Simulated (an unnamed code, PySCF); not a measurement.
BO, doublet, geometry from GFN2-xTB, with bond 2-1 at 1.8 times its length. Base run: CASSCF(5,6)/def2-SVP (PySCF).

The PySCF input:
```python
from pyscf import gto, scf, mcscf
import numpy

mol = gto.M(
    atom='''
B    -0.00000000   -0.00000000   -0.72915907
O     0.00000000    0.00000000    1.40363121
''',
    basis='def2-svp',
    spin=1,
    verbose=4,
)

mf = scf.ROHF(mol)
mf.kernel()
mc = mcscf.CASSCF(mf, 6, 5)
mc.fix_spin_(ss=0.75)
mc.kernel()
occ = numpy.linalg.eigvalsh(mc.fcisolver.make_rdm1(mc.ci, mc.ncas, mc.nelecas))[::-1]
ss = mc.fcisolver.spin_square(mc.ci, mc.ncas, mc.nelecas)[0]
print('natural occupations', occ.round(4), ' <S^2>', round(ss, 4))
```

Programs used: unnamed code, PySCF; a row that names a program was run with it.

The base run was repeated with changes; each row names its change, and settings that it needs were set with it.

```csv
change,ΔE vs base (mEh),natural occupations,<S^2> of the state
base,0.000,1.97 1.92 0.99 0.08 0.03 0.01,0.75
fix_spin_ = off,0.000,1.97 1.92 0.99 0.08 0.03 0.01,0.75
"active space = 5 electrons, 7 orbitals",(withheld),(withheld),0.75
"active space = 9 electrons, 8 orbitals",-13.706,2.00 1.94 1.92 1.87 1.00 0.12 0.08 0.08,0.75
"active space = 7 electrons, 8 orbitals",-20.745,1.94 1.93 1.86 1.00 0.13 0.08 0.07 0.01,0.75
conv_tol = 1e-5,0.002,1.97 1.92 0.99 0.08 0.03 0.01,0.75
state_average = 2 states,0.701,-,-
orbitals = fixed (CASCI); correction = SC-NEVPT2,(withheld),(withheld),0.75
correction = SC-NEVPT2,-127.5,1.97 1.92 0.99 0.08 0.03 0.01,0.75
"active space = 7 electrons, 9 orbitals",-39.543,1.95 1.92 1.83 1.00 0.13 0.09 0.07 0.01 0.01,0.75
"code = unnamed; correction = SC-NEVPT2, all electrons",(withheld),-,-
```

**Question.** Fill in the missing entries.

**Answer.** 
- active space = 5 electrons, 7 orbitals, ΔE vs base (mEh): -5.866
- active space = 5 electrons, 7 orbitals, natural occupations: 1.98 1.89 0.99 0.11 0.02 0.01 0.00
- orbitals = fixed (CASCI); correction = SC-NEVPT2, ΔE vs base (mEh): -129.4
- orbitals = fixed (CASCI); correction = SC-NEVPT2, natural occupations: 1.97 1.93 1.00 0.07 0.03 0.00
- code = unnamed; correction = SC-NEVPT2, all electrons, ΔE vs base (mEh): -147.8

Active orbitals are taken around the Fermi level unless the row says otherwise; CASSCF can end in different local minima, and two programs can end on different orbitals. State-averaged rows give the lowest state.

Open shells are given as the SCF converged; they aren't shown to be the lowest states, and a large step between rows can be another state.

The unnamed code warned in this series: other orbitals give a lower active-space energy.
